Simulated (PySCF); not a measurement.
PySCF job for Fe(Cp)(CO)2(Me) (C8H8FeO2), SMILES [CH3][Fe+](<-[C-]#[O+])<-[C-]#[O+].c1cc[cH-]c1 (of its parts, which are bonded in the computed structure), neutral, multiplicity 1, TDA-CAM-B3LYP/def2-SVP. Coordinates come from a B3LYP-D3(BJ)/def2-SVP optimisation. The spin state was assumed, not searched. The isomer is the one that the SMILES or the coordinates give; other isomers of the formula were not compared.

```python
import numpy as np
from pyscf import gto, scf, dft, tdscf

mol = gto.M(
    atom='''
    Fe   -0.10854148   -0.05103336    0.00000000
    C     1.80894861   -1.01185649    0.00000000
    C     1.68252140   -0.19295263    1.15266019
    C     1.49942789    1.16114207    0.70715150
    C     1.49942789    1.16114207   -0.70715148
    C     1.68252142   -0.19295263   -1.15266018
    H     1.93023485   -2.09274447    0.00000000
    H     1.72818760   -0.52780521    2.18687934
    H     1.37207578    2.03215988    1.34738310
    H     1.37207579    2.03215988   -1.34738309
    H     1.72818763   -0.52780520   -2.18687933
    O    -1.94254509    0.57875749   -2.16851972
    C    -1.22771192    0.33838585   -1.30174778
    O    -1.94254512    0.57875749    2.16851971
    C    -1.22771194    0.33838584    1.30174776
    C    -0.90473039   -1.92937450   -0.00000001
    H    -0.54951690   -2.46212973   -0.89547178
    H    -2.00508558   -1.95647531   -0.00000001
    H    -0.54951691   -2.46212973    0.89547178
    ''',
    basis='def2-SVP',
    charge=0,
    spin=0,
    symmetry=True,
    max_memory=1600,
    verbose=4,
)
mf = dft.RKS(mol, xc='cam-b3lyp').density_fit(auxbasis='def2-universal-jkfit')
mf.grids.level = 3
mf.conv_tol = 1e-9
mf.max_cycle = 100
mf.kernel()
mf.grids = dft.Grids(mol).set(level=1).build(with_non0tab=True)  # coarser grid for the response kernel
td = tdscf.TDA(mf)
td.singlet = True
td.nstates = 6
td.conv_tol = 1e-4
td.kernel(x0=td.get_init_guess(mf, 11))
td.analyze()
tt = tdscf.TDA(mf)
tt.singlet = False
tt.nstates = 2
tt.conv_tol = 1e-4
tt.kernel(x0=tt.get_init_guess(mf, 7))
tt.analyze(verbose=3)
```

Output:

```
PySCF version 2.14.0

[INPUT] verbose = 4
[INPUT] num. atoms = 19
[INPUT] num. electrons = 98
[INPUT] charge = 0
[INPUT] spin (= nelec alpha-beta = 2S) = 0
[INPUT] symmetry True subgroup None
[INPUT] Mole.unit = angstrom
[INPUT] Symbol           X                Y                Z      unit          X                Y                Z       unit  Magmom
[INPUT]  1 Fe    -0.108541480000  -0.051033360000   0.000000000000 AA   -0.205113670355  -0.096439073616   0.000000000000 Bohr   0.0
[INPUT]  2 C      1.808948610000  -1.011856490000   0.000000000000 AA    3.418417446313  -1.912131643464   0.000000000000 Bohr   0.0
[INPUT]  3 C      1.682521400000  -0.192952630000   1.152660190000 AA    3.179504644720  -0.364627625715   2.178212073789 Bohr   0.0
[INPUT]  4 C      1.499427890000   1.161142070000   0.707151500000 AA    2.833508055634   2.194240504011   1.336322663575 Bohr   0.0
[INPUT]  5 C      1.499427890000   1.161142070000  -0.707151480000 AA    2.833508055634   2.194240504011  -1.336322625781 Bohr   0.0
[INPUT]  6 C      1.682521420000  -0.192952630000  -1.152660180000 AA    3.179504682514  -0.364627625715  -2.178212054892 Bohr   0.0
[INPUT]  7 H      1.930234850000  -2.092744470000   0.000000000000 AA    3.647615222591  -3.954713896998   0.000000000000 Bohr   0.0
[INPUT]  8 H      1.728187600000  -0.527805210000   2.186879340000 AA    3.265801255869  -0.997407294019   4.132603020070 Bohr   0.0
[INPUT]  9 H      1.372075780000   2.032159880000   1.347383100000 AA    2.592847446349   3.840225614529   2.546185043867 Bohr   0.0
[INPUT] 10 H      1.372075790000   2.032159880000  -1.347383090000 AA    2.592847465246   3.840225614529  -2.546185024970 Bohr   0.0
[INPUT] 11 H      1.728187630000  -0.527805200000  -2.186879330000 AA    3.265801312561  -0.997407275121  -4.132603001172 Bohr   0.0
[INPUT] 12 O     -1.942545090000   0.578757490000  -2.168519720000 AA   -3.670878204719   1.093693148641  -4.097908366519 Bohr   0.0
[INPUT] 13 C     -1.227711920000   0.338385850000  -1.301747780000 AA   -2.320039288664   0.639456580928  -2.459946787461 Bohr   0.0
[INPUT] 14 O     -1.942545120000   0.578757490000   2.168519710000 AA   -3.670878261410   1.093693148641   4.097908347621 Bohr   0.0
[INPUT] 15 C     -1.227711940000   0.338385840000   1.301747760000 AA   -2.320039326458   0.639456562031   2.459946749666 Bohr   0.0
[INPUT] 16 C     -0.904730390000  -1.929374500000  -0.000000010000 AA   -1.709692653671  -3.645989396720  -0.000000018897 Bohr   0.0
[INPUT] 17 H     -0.549516900000  -2.462129730000  -0.895471780000 AA   -1.038436441820  -4.652750872849  -1.692196416477 Bohr   0.0
[INPUT] 18 H     -2.005085580000  -1.956475310000  -0.000000010000 AA   -3.789062602515  -3.697202505374  -0.000000018897 Bohr   0.0
[INPUT] 19 H     -0.549516910000  -2.462129730000   0.895471780000 AA   -1.038436460717  -4.652750872849   1.692196416477 Bohr   0.0

nuclear repulsion = 896.28423507053
point group symmetry = Cs
symmetry origin: [-2.69960888e-09  1.34980430e-09 -1.34980433e-09]
symmetry axis x: [ 1.00000000e+00  3.47268525e-10 -4.27821049e-09]
symmetry axis y: [-3.47268532e-10  1.00000000e+00 -1.77996944e-09]
symmetry axis z: [4.27821049e-09 1.77996955e-09 1.00000000e+00]
num. orbitals of irrep A' = 120
num. orbitals of irrep A" = 91
number of shells = 95
number of NR pGTOs = 369
number of NR cGTOs = 211
basis = def2-SVP
ecp = {}


[settings echo left out]
init E= -1723.50286158724
HOMO (A") = -0.0597961499475268  LUMO (A") = 0.00119131481382784  gap/eV = 1.65955
cycle= 1 E= -1711.4047497782  delta_E= 12.1  |g|= 6.02  |ddm|= 8.08
HOMO (A') = -0.504253489851489  LUMO (A") = -0.411873415220634  gap/eV = 2.51379
cycle= 2 E= -1659.93590179129  delta_E= 51.5  |g|= 12.2  |ddm|=  114
HOMO (A') = -0.277985146589178  LUMO (A") = -0.184130903665377  gap/eV = 2.55390
cycle= 3 E= -1712.29918035249  delta_E= -52.4  |g|= 6.57  |ddm|=  107
HOMO (A') = -0.19230465686485  LUMO (A') = -0.0626738824843143  gap/eV = 3.52743
cycle= 4 E= -1722.69324656704  delta_E= -10.4  |g|= 1.47  |ddm|= 9.96
HOMO (A") = -0.276154780288708  LUMO (A') = -0.0238115596962585  gap/eV = 6.86661
cycle= 5 E= -1723.04638851381  delta_E= -0.353  |g|= 0.838  |ddm|= 2.36
HOMO (A') = -0.294589681095526  LUMO (A") = 0.00340680964818318  gap/eV = 8.10890
cycle= 6 E= -1723.14347383504  delta_E= -0.0971  |g|= 0.472  |ddm|= 0.63
HOMO (A') = -0.299629273897633  LUMO (A') = 0.00724408220143502  gap/eV = 8.35045
cycle= 7 E= -1723.14045556834  delta_E= 0.00302  |g|= 0.499  |ddm|= 0.195
HOMO (A') = -0.299641156848689  LUMO (A') = 0.00722617361625044  gap/eV = 8.35029
cycle= 8 E= -1723.14035363698  delta_E= 0.000102  |g|=  0.5  |ddm|= 0.00133
HOMO (A") = -0.290900609445922  LUMO (A') = 0.0208368592883339  gap/eV = 8.48281
cycle= 9 E= -1723.1707655646  delta_E= -0.0304  |g|= 0.134  |ddm|= 0.429
HOMO (A') = -0.292877801327971  LUMO (A") = 0.0223511715584337  gap/eV = 8.57782
cycle= 10 E= -1723.17492342971  delta_E= -0.00416  |g|= 0.0361  |ddm|= 0.159
HOMO (A') = -0.294149934739394  LUMO (A") = 0.02320922253924  gap/eV = 8.63578
cycle= 11 E= -1723.17558779574  delta_E= -0.000664  |g|= 0.0201  |ddm|= 0.119
HOMO (A') = -0.293041088035621  LUMO (A") = 0.0250494717395169  gap/eV = 8.65569
cycle= 12 E= -1723.17573752562  delta_E= -0.00015  |g|= 0.00803  |ddm|= 0.0406
HOMO (A') = -0.293706238523656  LUMO (A") = 0.0247110119227685  gap/eV = 8.66457
cycle= 13 E= -1723.17576930114  delta_E= -3.18e-05  |g|= 0.00514  |ddm|= 0.0382
HOMO (A') = -0.294113650486287  LUMO (A") = 0.0243676314728001  gap/eV = 8.66632
cycle= 14 E= -1723.17577665008  delta_E= -7.35e-06  |g|= 0.00132  |ddm|= 0.00992
HOMO (A') = -0.293975069243903  LUMO (A") = 0.0245152228716501  gap/eV = 8.66656
cycle= 15 E= -1723.17577778175  delta_E= -1.13e-06  |g|= 0.000527  |ddm|= 0.00351
HOMO (A') = -0.294010272954591  LUMO (A") = 0.0244776870265415  gap/eV = 8.66650
cycle= 16 E= -1723.17577817624  delta_E= -3.94e-07  |g|= 0.000412  |ddm|= 0.00246
HOMO (A') = -0.294026461595472  LUMO (A") = 0.0244589125315402  gap/eV = 8.66643
cycle= 17 E= -1723.17577826639  delta_E= -9.02e-08  |g|= 0.000161  |ddm|= 0.00107
HOMO (A') = -0.294026869682882  LUMO (A") = 0.0244601810394709  gap/eV = 8.66647
cycle= 18 E= -1723.17577828673  delta_E= -2.03e-08  |g|= 0.000103  |ddm|= 0.000514
HOMO (A') = -0.294027057731729  LUMO (A") = 0.0244591239634788  gap/eV = 8.66645
cycle= 19 E= -1723.17577829379  delta_E= -7.05e-09  |g|= 5.59e-05  |ddm|= 0.000282
HOMO (A') = -0.294029875881474  LUMO (A") = 0.0244587126295883  gap/eV = 8.66652
cycle= 20 E= -1723.17577829702  delta_E= -3.23e-09  |g|= 2.75e-05  |ddm|= 0.000243
HOMO (A') = -0.294031483768474  LUMO (A") = 0.0244582079233737  gap/eV = 8.66655
cycle= 21 E= -1723.17577829795  delta_E= -9.3e-10  |g|= 1.34e-05  |ddm|= 0.000135
HOMO (A') = -0.294031551428649  LUMO (A") = 0.0244591864999473  gap/eV = 8.66657
Extra cycle  E= -1723.17577829799  delta_E= -4.82e-11  |g|= 2.07e-05  |ddm|= 5.31e-05
converged SCF energy = -1723.17577829799
tot grids = 79032


******** <class 'pyscf.tdscf.rks.TDA'> for <class 'pyscf.df.df_jk.DFSymAdaptedRKS'> ********
nstates = 6 singlet
deg_eia_thresh = 1.000e-03
wfnsym = None
conv_tol = 0.0001
eigh lindep = 1e-12
eigh level_shift = 0
eigh max_cycle = 100


Excitation energies (eV)
[3.0487519  3.17937102 3.41461001 3.70061259 3.84924362 4.4592418 ]

** Singlet excitation energies and oscillator strengths **
Excited State   1:   A"      3.04875 eV    406.67 nm  f=0.0008
      45 -> 51       -0.13654
      47 -> 50        0.28813
      47 -> 56       -0.10491
      48 -> 51       -0.45295
      48 -> 55        0.18367
      49 -> 50        0.33438
      49 -> 56       -0.10529
Excited State   2:   A'      3.17937 eV    389.96 nm  f=0.0038
      45 -> 50        0.20190
      46 -> 51        0.14407
      47 -> 51       -0.13377
      48 -> 50        0.57806
      48 -> 56       -0.18599
Excited State   3:   A'      3.41461 eV    363.10 nm  f=0.0081
      47 -> 51       -0.44456
      47 -> 55        0.16418
      48 -> 50       -0.17223
      49 -> 51       -0.41777
      49 -> 55        0.15583
Excited State   4:   A"      3.70061 eV    335.04 nm  f=0.0007
      44 -> 50       -0.25523
      44 -> 56        0.10274
      46 -> 50       -0.41045
      46 -> 56        0.15644
      47 -> 50        0.10251
      48 -> 51       -0.16920
      49 -> 50       -0.38032
      49 -> 56        0.11989
Excited State   5:   A"      3.84924 eV    322.10 nm  f=0.0000
      46 -> 50       -0.27098
      47 -> 50        0.35101
      47 -> 56       -0.10665
      48 -> 51        0.37227
      48 -> 55       -0.16238
      49 -> 50        0.26064
Excited State   6:   A'      4.45924 eV    278.04 nm  f=0.0043
      44 -> 51        0.20934
      46 -> 51        0.46753
      46 -> 55       -0.12165
      47 -> 51       -0.16544
      48 -> 50       -0.12584
      49 -> 51        0.27582
      49 -> 52        0.19209
      49 -> 55       -0.15915

** Transition electric dipole moments (AU) **
state          X           Y           Z        Dip. S.      Osc.
  1        -0.0000     -0.0000     -0.1046      0.0109      0.0008
  2         0.2141      0.0566     -0.0000      0.0490      0.0038
  3        -0.2782      0.1392     -0.0000      0.0968      0.0081
  4         0.0000     -0.0000     -0.0893      0.0080      0.0007
  5         0.0000     -0.0000      0.0200      0.0004      0.0000
  6         0.1992     -0.0072      0.0000      0.0398      0.0043

** Transition velocity dipole moments (imaginary part, AU) **
state          X           Y           Z        Dip. S.      Osc.
  1        -0.0000      0.0000      0.0008      0.0000      0.0000
  2        -0.0005     -0.0186     -0.0000      0.0003      0.0020
  3        -0.0013     -0.0016      0.0000      0.0000      0.0000
  4         0.0000     -0.0000      0.0359      0.0013      0.0063
  5         0.0000      0.0000      0.0000      0.0000      0.0000
  6        -0.0037      0.0146      0.0000      0.0002      0.0009

** Transition magnetic dipole moments (imaginary part, AU) **
state          X           Y           Z
  1        -0.8306      0.4723      0.0000
  2        -0.0000     -0.0000      1.0011
  3        -0.0000     -0.0000      0.9642
  4         0.1318      1.2569     -0.0000
  5         0.1500      0.3000      0.0000
  6        -0.0000     -0.0000      0.1759


******** <class 'pyscf.tdscf.rks.TDA'> for <class 'pyscf.df.df_jk.DFSymAdaptedRKS'> ********
nstates = 2 triplet
deg_eia_thresh = 1.000e-03
wfnsym = None
conv_tol = 0.0001
eigh lindep = 1e-12
eigh level_shift = 0
eigh max_cycle = 100


Excitation energies (eV)
[2.28753688 2.46407783]

** Triplet excitation energies and oscillator strengths **
Excited State   1:   A'      2.28754 eV    542.00 nm  f=0.0000
Excited State   2:   A"      2.46408 eV    503.17 nm  f=0.0000
```

The run converged.
